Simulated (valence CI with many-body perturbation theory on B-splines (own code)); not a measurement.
Results of a calculation; reference values are marked as such.
**Es⁸⁴⁺: what the settings do**

Method: relativistic CI+MBPT: five valence electrons over a frozen Dirac-Fock core [Ne], a basis of 6 s, 6 p, 5 d, 3 f, 1 g functions for each j, with the one-electron correlation potential Σ1 (screened to all orders), the two-electron term Σ2, the three-electron term Σ3, Breit, model QED; selected single and double excitations, second order for the rest, scaled by the run's own slope (own B-spline code, finite nucleus).

The last digits are not significant, and no measured levels were compared; by estimate large intervals hold to a few tenths of a per cent, small ones and those within an open d or f shell to about a per cent. Among the levels kept, up to 830 cm⁻¹ of a level comes from second order outside the variational space, and about a tenth of that is noise between levels of different J, which matters for small intervals.

The reference run has the lowest level (3s^2 3p1/2^2 3p3/2) J=3/2 and an ionisation energy of 12109.2 eV. Its largest variational space holds 10000 state functions.

Levels are named by their leading jj configuration (3d3/2^4 stands for four electrons in 3d with j = 3/2), which in mixed levels can hold well under half, so a name can repeat and another be missing. Letters in brackets count levels of one name in rising energy.

Reference levels: (3s^2 3p1/2^2 3d3/2) J=3/2 2707800, (3s^2 3p1/2^2 3d5/2) J=5/2 5378580, (3s^2 3p1/2 3p3/2^2) J=3/2 12047300, (3s^2 3p1/2 3p3/2^2) J=5/2 12170500, (3s^2 3p1/2 3p3/2^2) J=1/2 12357000, (3s 3p1/2^2 3p3/2^2) J=5/2 14353300, (3s^2 3p1/2 3p3/2 3d3/2) J=3/2 [a] 14602100, (3s 3p1/2^2 3p3/2^2) J=1/2 14691000, (3s^2 3p1/2 3p3/2 3d3/2) J=5/2 [a] 14704700, (3s^2 3p1/2 3p3/2 3d3/2) J=1/2 [a] 14763400, (3s^2 3p1/2 3p3/2 3d3/2) J=3/2 [b] 14784700, (3s^2 3p1/2 3p3/2 3d3/2) J=7/2 14836800 cm⁻¹.

**Question.** Rank these changes by the mean size of the shift of these levels, smallest first.
A. logarithmic knot step 0.27 → 0.33
B. highest l in the core sums 6 → 5
C. scale of Σ1 1 → -1

**Answer.** A (4.8 cm⁻¹), B (66 cm⁻¹), C (3200 cm⁻¹).

Time and hardware: 4 timed runs behind this needed 26 to 27 s of wall time each, on one thread of Arm Neoverse N1. The hosts were shared with other jobs, which can slow a run.
